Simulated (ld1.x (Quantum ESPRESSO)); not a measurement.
## gadolinium PAW: all-electron and pseudo phase curves

```json
{
 "Element": "gadolinium (Gd)",
 "Generator": "ld1.x (Quantum ESPRESSO) 7.5",
 "Type": "PAW",
 "Functional": "LDA (PZ)",
 "Relativity": "fully relativistic",
 "Frozen core": "[Kr] 4d10 4f7",
 "Valence charge": "11",
 "Reference configuration": "5s2 5p6 5d1 6s1.75 6p0.25",
 "Partial waves": "5s (bound): rcut 1.70, rcutus 2.20 bohr; 6s (bound): rcut 1.70, rcutus 2.20 bohr; 5p (bound): rcut 2.45, rcutus 2.70 bohr; 6p (bound): rcut 2.45, rcutus 2.70 bohr; 5d (bound): rcut 2.30, rcutus 2.60 bohr; 5d channel at 0.8 Ry: rcut 2.30, rcutus 2.60 bohr",
 "Local potential": "all-electron potential smoothed inside 2.25 bohr (lloc = -1)",
 "Core correction": "Bessel-smoothed model core inside 1.40 bohr",
 "Augmentation charge": "BG, radius 1.60 bohr"
}
```

Open shells are filled in proportion to 2j + 1 (rel_dist='average').

The phase is arctan(r·u′/u) with u = r·R(r), unwrapped; energies in Ry, scanned from -6 to 5 Ry. A pole is an energy at which the radial function vanishes at the test radius. The pseudo phase is shifted by a multiple of π to meet the all-electron one at the reference energy, and phase errors are pseudo minus all-electron; the curves can meet again beyond the range given. Levels narrower than the energy grid can be missing from the lists of poles.

```
channel  radius (bohr)  reference energy (Ry)  poles, all-electron       poles, pseudo  unbroken range about the reference energy with phases within 0.05 rad  phase error 1 Ry above the reference energy (rad)
      s           2.96                  -0.33          -3.64, 2.29         -3.64, 2.31                                                        the whole range                                             +0.001
   p1/2           2.96                  -0.13          -2.16, 3.33  -2.15, -1.08, 2.34                                                            -0.8 to 0.3                                             -0.302
   p3/2           2.96                  -0.11          -1.79, 3.71  -2.14, -1.79, 3.14                                                            -2.0 to 0.6                                             -0.136
   d3/2           2.96                  -0.23                 0.46                0.46                                                        the whole range                                             +0.000
   d5/2           2.96                  -0.21                 0.52                0.52                                                        the whole range                                             +0.000
```

The ghost test of this file was not conclusive.

Phases in the d5/2 channel:

```
E (Ry)  all-electron  pseudo
 -6.00         1.430   1.430
 -5.48         1.423   1.423
 -4.96         1.415   1.415
 -4.44         1.405   1.405
 -3.92         1.393   1.393
 -3.40         1.379   1.379
 -2.88         1.359   1.359
 -2.36         1.332   1.333
 -1.84         1.291   1.291
 -1.32         1.214   1.214
 -0.80         1.005   1.005
 -0.28        -0.390  -0.390
  0.24        -1.445  -1.445
  0.76        -1.638  -1.638
  1.28        -1.752  -1.752
  1.80        -1.886  -1.886
  2.32        -2.175  -2.172
  2.84        -3.211  -3.188
  3.36        -4.200  -4.188
  3.88        -4.467  -4.460
  4.40        -4.576  -4.571
  4.92        -4.638  -4.633
```

The calculation behind this needed 2.4 s of wall time on one thread (processor not recorded).
